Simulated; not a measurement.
CH, charge +1, singlet, at a GFN2-xTB geometry (a state made from the parent by changing its charge); the program with SVWN5/6-31G*.

Input for the program:
Input:
```yaml
crystal:
  periodic: [false, false, false]
  atoms:
    - {symbol: C, position_ang: [-0.00000000, -0.00000000, -0.17146200]}
    - {symbol: H, position_ang: [0.00000000, 0.00000000, 1.02877202]}
basis:
  gaussian:
    orbitals: 6-31G*
hamiltonian:
  xc: {name: SVWN5}
total_charge: 1
scf: {lower_state_search: light}
```

**Question.** What does the program print? Leave out banner, timings and long lists.

**Answer.** 
```
Functional definition: SVWN5
174 factors; integrals over basis functions are off by at most 1.1e-3 eV
mean field evaluation 1: about -1024.4847 eV, gradient 1.6e1 eV
mean field evaluation 2: about -1024.7370 eV, gradient 1.2e1 eV
mean field evaluation 4: about -1025.2151 eV, gradient 8.2e-2 eV
mean field evaluation 8: about -1025.2083 eV, gradient 1.2e-3 eV
mean field -1025.20825594 eV, -37.6757084948 hartree, gradient 1.2e-5 eV, S^2 0.000000; 0 other end points of the search recorded, 0 dependent functions left out
reference -1025.20826671 eV, -37.6757088906 hartree; 3, 3 occupied and 14, 14 virtual orbitals, 174 factors
Total energy: -1025.20826671 eV, -37.6757088906 hartree
```
